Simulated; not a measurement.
Mulliken charges of C2HF3Hf (`C#[C][Hf]([F])([F])[F]`) from B3LYP/def2-TZVPP (PBE0-D4/def2-TZVP geometry).

| atom | x (Å) | y (Å) | z (Å) | charge (e) |
| --- | --- | --- | --- | --- |
| C1 | 1.759 | -0.988 | 0.928 | -0.238 |
| C2 | 0.797 | -0.448 | 0.420 | -0.242 |
| Hf3 | -0.923 | 0.518 | -0.487 | 1.240 |
| F4 | -2.102 | -0.809 | -1.147 | -0.332 |
| F5 | -0.333 | 1.621 | -1.910 | -0.332 |
| F6 | -1.803 | 1.569 | 0.820 | -0.332 |
| H7 | 2.604 | -1.463 | 1.375 | 0.236 |

Question: By hand: the dipole of these point charges (1 e Å = 4.8032 D).

Answer: Σ q r = (0.266, -0.150, 0.141) e Å, of length 0.336 e Å = 1.61 D.

Question: How does the dipole of the full density compare? (An estimate is asked.)

Answer: the program gave: (0.254, -0.143, 0.134) e Å, 1.54 D; the point charges give 1.05 times that, at 0° from its direction.

Point charges leave out the atoms' own dipoles, such as those of lone pairs, and Mulliken's split depends on the basis, so the close match here is no proof of good charges.

B3LYP here is the variant with VWN-RPA as its local correlation; programs differ in this.

Wall times of runs on this molecule (7 atoms): PBE0-D4/def2-TZVPP single point, 2.7 s; PBE0-D4/def2-TZVP relaxation, 23 s; PBE0-D4/def2-TZVP vibrational analysis, 1.7 min. They ran on 4 threads of Arm Neoverse V1. The hosts were shared, so the times are rough. The program was a development build.
